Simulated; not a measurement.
The dubnium ion Db2+, configuration [Rn] 5f14 6d2 7s1. All-electron calculation, Dirac Kohn-Sham, HCTH/407, spin-unpolarised, spherical densities, point nucleus; open shells fill j = l - 1/2 first. Program: a radial shooting solver on a logarithmic mesh with Libxc functionals.

Spin-orbit splittings of the eigenvalues, e(l+1/2) - e(l-1/2), with zeta = 2 splitting/(2l+1) and mean radii in bohr:

2p: occ. 6; splitting (eV) 7591; zeta (eV) 5061; <r> j=l-1/2 0.03589; <r> j=l+1/2 0.04809
3p: occ. 6; splitting (eV) 1810; zeta (eV) 1207; <r> j=l-1/2 0.1110; <r> j=l+1/2 0.1328
3d: occ. 10; splitting (eV) 332.4; zeta (eV) 133.0; <r> j=l-1/2 0.1136; <r> j=l+1/2 0.1197
4p: occ. 6; splitting (eV) 502.7; zeta (eV) 335.1; <r> j=l-1/2 0.2529; <r> j=l+1/2 0.2936
4d: occ. 10; splitting (eV) 86.15; zeta (eV) 34.46; <r> j=l-1/2 0.2859; <r> j=l+1/2 0.2972
4f: occ. 14; splitting (eV) 24.64; zeta (eV) 7.041; <r> j=l-1/2 0.2777; <r> j=l+1/2 0.2830
5p: occ. 6; splitting (eV) 136.2; zeta (eV) 90.81; <r> j=l-1/2 0.5276; <r> j=l+1/2 0.6114
5d: occ. 10; splitting (eV) 19.80; zeta (eV) 7.921; <r> j=l-1/2 0.6588; <r> j=l+1/2 0.6861
5f: occ. 14; splitting (eV) 3.380; zeta (eV) 0.9656; <r> j=l-1/2 0.8820; <r> j=l+1/2 0.9076
6p: occ. 6; splitting (eV) 23.15; zeta (eV) 15.43; <r> j=l-1/2 1.214; <r> j=l+1/2 1.472
6d: occ. 2; splitting (eV) 1.524; zeta (eV) 0.6094; <r> j=l-1/2 2.088; <r> j=l+1/2 2.221

The calculation behind this took 0.23 s (wall time) on one thread (processor not recorded).
